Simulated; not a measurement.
Species: the rubidium ion Rb2.75+. Configuration: [Ar] 3d10 4s2 4p(up 2.25, down 2) (fractional occupations, a model configuration).

Calculated with a radial shooting solver on a logarithmic mesh with Libxc functionals: scalar-relativistic Kohn-Sham, BLYP, spin-polarised, spherical densities, finite nucleus; Fermi nuclear charge, rms radius 4.2036 fm.

Energy parts (hartree):
| part | energy |
|---|---|
| total | -2979.41629 |
| kinetic | 3051.57712 |
| electron-nucleus | -7141.23579 |
| Hartree | 1210.45392 |
| exchange-correlation | -100.21155 |

Orbitals (lengths in bohr, moments of r in powers of bohr):
| orbital | occ. | eigenvalue (hartree) | <1/r> |
|---|---|---|---|
| 1s up | 1 | -553.7784 | 37.88 |
| 1s down | 1 | -553.7774 | 37.88 |
| 2s up | 1 | -74.98413 | 8.432 |
| 2s down | 1 | -74.98357 | 8.432 |
| 2p up | 3 | -66.61887 | 8.242 |
| 2p down | 3 | -66.61795 | 8.241 |
| 3s up | 1 | -12.09737 | 2.809 |
| 3s down | 1 | -12.09617 | 2.809 |
| 3p up | 3 | -9.41450 | 2.656 |
| 3p down | 3 | -9.41316 | 2.656 |
| 3d up | 5 | -4.97404 | 2.393 |
| 3d down | 5 | -4.97249 | 2.394 |
| 4s up | 1 | -2.22432 | 0.9593 |
| 4s down | 1 | -2.21470 | 0.9595 |
| 4p up | 2.25 | -1.59407 | 0.8326 |
| 4p down | 2 | -1.58461 | 0.8320 |

The highest occupied level is 4p down at -43.120 eV. Spin moment in Bohr magnetons: 0.25.

The run behind this took 0.17 s of wall time on one thread (processor not recorded).
